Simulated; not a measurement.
Relaxation of CH10BNSiSn (15 atoms, charge 0, multiplicity 1), to a largest force component of 0.015 eV/Å in at most 40 steps.

These are results of RKS PBE0/def2-SVP, not measurements.

```xyz
15
Properties=species:S:1:pos:R:3
N -0.137 0.234 2.226
B -0.301 -0.082 0.740
Sn -1.868 0.916 -0.533
C 0.715 -1.195 0.122
Si 1.804 -0.472 -1.156
H -0.254 -0.713 2.722
H 0.923 0.440 2.353
H -1.489 2.654 -0.559
H -3.418 0.626 0.197
H -1.748 0.270 -2.121
H 0.006 -1.986 -0.333
H 1.264 -1.662 0.950
H 2.569 0.607 -0.519
H 1.001 0.132 -2.225
H 2.679 -1.534 -1.663
```

Where does it end, and by what steps?

It did not converge within its limit. After 39 steps the energy has fallen by 1.802 eV; H10 moved furthest, 1.61 Å.

```json
{"step": "0", "energy less start (eV)": "0.0000", "largest force component (eV/Å)": "2.912", "accepted": "yes"}
{"step": "2", "energy less start (eV)": "-0.5658", "largest force component (eV/Å)": "1.321", "accepted": "yes"}
{"step": "4", "energy less start (eV)": "-0.9854", "largest force component (eV/Å)": "1.514", "accepted": "yes"}
{"step": "6", "energy less start (eV)": "-1.4643", "largest force component (eV/Å)": "1.009", "accepted": "yes"}
{"step": "8", "energy less start (eV)": "-1.7330", "largest force component (eV/Å)": "0.337", "accepted": "yes"}
{"step": "10", "energy less start (eV)": "-1.7672", "largest force component (eV/Å)": "0.655", "accepted": "yes"}
{"step": "12", "energy less start (eV)": "-1.7682", "largest force component (eV/Å)": "0.466", "accepted": "no"}
{"step": "14", "energy less start (eV)": "-1.7865", "largest force component (eV/Å)": "0.043", "accepted": "yes"}
{"step": "16", "energy less start (eV)": "-1.7884", "largest force component (eV/Å)": "0.046", "accepted": "yes"}
{"step": "18", "energy less start (eV)": "-1.7900", "largest force component (eV/Å)": "0.030", "accepted": "yes"}
{"step": "20", "energy less start (eV)": "-1.7910", "largest force component (eV/Å)": "0.049", "accepted": "yes"}
{"step": "22", "energy less start (eV)": "-1.7927", "largest force component (eV/Å)": "0.063", "accepted": "yes"}
{"step": "24", "energy less start (eV)": "-1.7948", "largest force component (eV/Å)": "0.071", "accepted": "yes"}
{"step": "26", "energy less start (eV)": "-1.7970", "largest force component (eV/Å)": "0.052", "accepted": "yes"}
{"step": "28", "energy less start (eV)": "-1.7991", "largest force component (eV/Å)": "0.070", "accepted": "yes"}
{"step": "30", "energy less start (eV)": "-1.8000", "largest force component (eV/Å)": "0.052", "accepted": "yes"}
{"step": "32", "energy less start (eV)": "-1.8007", "largest force component (eV/Å)": "0.029", "accepted": "yes"}
{"step": "34", "energy less start (eV)": "-1.8012", "largest force component (eV/Å)": "0.033", "accepted": "yes"}
{"step": "36", "energy less start (eV)": "-1.8017", "largest force component (eV/Å)": "0.023", "accepted": "yes"}
{"step": "38", "energy less start (eV)": "-1.8020", "largest force component (eV/Å)": "0.019", "accepted": "yes"}
{"step": "39", "energy less start (eV)": "-1.8022", "largest force component (eV/Å)": "0.026", "accepted": "yes"}
```

```xyz
15
Properties=species:S:1:pos:R:3
N -0.125 -0.080 2.040
B -0.253 -0.317 0.672
Sn -1.963 0.743 -0.388
C 0.757 -1.251 -0.089
Si 2.059 -0.261 -1.038
H -0.735 0.530 2.569
H 0.597 -0.513 2.607
H -1.459 1.942 -1.512
H -2.983 1.546 0.750
H -2.970 -0.341 -1.267
H 0.244 -1.876 -0.839
H 1.299 -1.927 0.599
H 2.820 0.634 -0.109
H 1.419 0.588 -2.090
H 3.035 -1.179 -1.704
```

The run took 3.5 min on 2 threads of AMD EPYC 7R43 64-Core Processor (Zen 3), with other jobs on the host, peak memory 0.42 GiB.
